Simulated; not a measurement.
Coupled-cluster diagnostics for SiMeF3 (CH₃F₃Si).

Geometry of the singlet (PBE0-D4/def2-SVP):

```xyz
8

C     0.8243    0.5426    0.1331
F    -1.6933    0.2244   -1.1647
F    -1.5107   -0.6463    1.2545
F    -0.3596   -1.9240   -0.6654
Si   -0.6916   -0.4553   -0.1117
H     1.4864    0.0641    0.8697
H     0.5692    1.5486    0.4977
H     1.3752    0.6458   -0.8133
```

Correlated methods freeze 9 core orbitals.

Q: Estimate the CCSD(T) correlation energy, the shares of MP2 and (T), T1 and the reference's ⟨S²⟩ for: charge 0, singlet, own geometry in def2-SVP; and the rough time on 2 threads of AMD EPYC 9R45 on a shared host.

A: 
| state | basis | correlation (eV) | MP2 share (%) | (T) share (%) | T1 | ⟨S²⟩ (pure) | wall time |
| --- | --- | --- | --- | --- | --- | --- | --- |
| charge 0, singlet, own geometry | def2-SVP | -22.563 | 95.3 | 1.7 | 0.011 | 0.00 (0.00) | 2.4 s |
Customary marks for T1 are 0.02 (closed shells), 0.045 (open shells) and about 0.05 (3d metals). T1 stays under 0.02 throughout.
